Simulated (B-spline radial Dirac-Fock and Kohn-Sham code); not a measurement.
**Radiative decay of the M3 hole in Cf⁷⁺**

System: the Cf⁷⁺ ion, 1s2 2s2 2p6 3s2 3p6 3d10 4s2 4p6 4d10 4f14 5s2 5p6 5d10 5f5 6s2 6p6.

The run's input, task.json:

```json
{"items": [{
  "Z": 98,
  "q": 7,
  "cfg": [[1, 0, 2], [2, 0, 2], [2, 1, 6], [3, 0, 2], [3, 1, 6], [3, 2, 10], [4, 0, 2], [4, 1, 6], [4, 2, 10], [4, 3, 14], [5, 0, 2], [5, 1, 6], [5, 2, 10], [5, 3, 5], [6, 0, 2], [6, 1, 6]],
  "A": 251,
  "rrms": 5.8435,
  "do": ["binding", "quiet", "decay"],
  "holes": ["K", "L1", "L2", "L3", "M1", "M2", "M3", "M4", "M5", "N1", "N2", "N3", "N4", "N5", "N6", "N7"]
}]}
```

Run with: `python xray_run.py task.json out`

Method: a relativistic independent-particle model: LDA orbitals of the hole state, radiative multipoles to third order, Auger rates from the Coulomb interaction with a continuum orbital, Dirac-Fock energies. Computed with a radial finite-basis atomic code.

| line | multipole | energy (eV) | width (meV) | share (%) |
| --- | --- | --- | --- | --- |
| M3-M4 | E1 | 640.3 | 0.184 | 0.0887 |
| M3-M5 | E1 | 877.0 | 4.57 | 2.21 |
| M3-N1 | E1 | 3305.9 | 32.4 | 15.6 |
| M3-N2 | E2 | 3496.9 | 0.119 | 0.0574 |
| M3-N3 | E2 | 3830.3 | 0.101 | 0.0490 |
| M3-N4 | E1 | 4131.3 | 15.0 | 7.22 |
| Mγ (M3-N5) | E1 | 4191.1 | 110 | 53.3 |
| M3-N6 | E2 | 4589.2 | 0.312 | 0.150 |
| M3-N7 | E2 | 4605.1 | 1.85 | 0.896 |
| M3-O1 | E1 | 4707.9 | 8.65 | 4.18 |
| M3-O4 | E1 | 4993.9 | 3.65 | 1.76 |
| M3-O5 | E1 | 5006.9 | 27.7 | 13.4 |
| M3-P1 | E1 | 5086.9 | 2.09 | 1.01 |
| M3-O7 | E2 | 5138.7 | 0.0740 | 0.0357 |

The listed lines hold 100.0 % of the radiative rate. The radiative width is 0.207 eV in the length form and 0.206 eV in the velocity form; the two differ because the transition energies are not eigenvalue differences of the potential that gave the orbitals.
